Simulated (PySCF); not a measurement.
C3H4O3, SMILES O1COC1C=O.

The structure is a stationary point at r2SCAN-D4/def2-SVP. The values are those of a single conformer.

Two levels are set side by side: PBE/def2-TZVP (PySCF) and M06-2X/def2-TZVP (PySCF). Same geometry, gas phase. Differences are taken from unrounded values.

```tsv
quantity	M06-2X
orbital gap (eV)	8.40
highest occupied level (eV)	-9.01
lowest empty level (eV)	-0.60
dipole moment (D)	2.71
mean polarisability (bohr³)	42.6
```

Question: What does PBE give, and how far is it from M06-2X? (Estimate from the structure and the level; the computed values follow.)

Answer: 
| quantity | PBE | PBE minus M06-2X |
|---|---|---|
| orbital gap (eV) | 2.99 | -5.42 |
| highest occupied level (eV) | -5.90 | 3.10 |
| lowest empty level (eV) | -2.92 | -2.31 |
| dipole moment (D) | 2.53 | -0.17 |
| mean polarisability (bohr³) | 45.5 | 2.9 |

PBE's occupied levels lie high since its potential decays too fast outside the molecule; exact exchange lowers them and widens the gap. PBE's more diffuse valence density responds more strongly to a field. Differences between two approximate levels are no errors against the true value.

Rough cost on one machine, each run with all the roots and properties that it gave: M06-2X against PBE about 4 times.
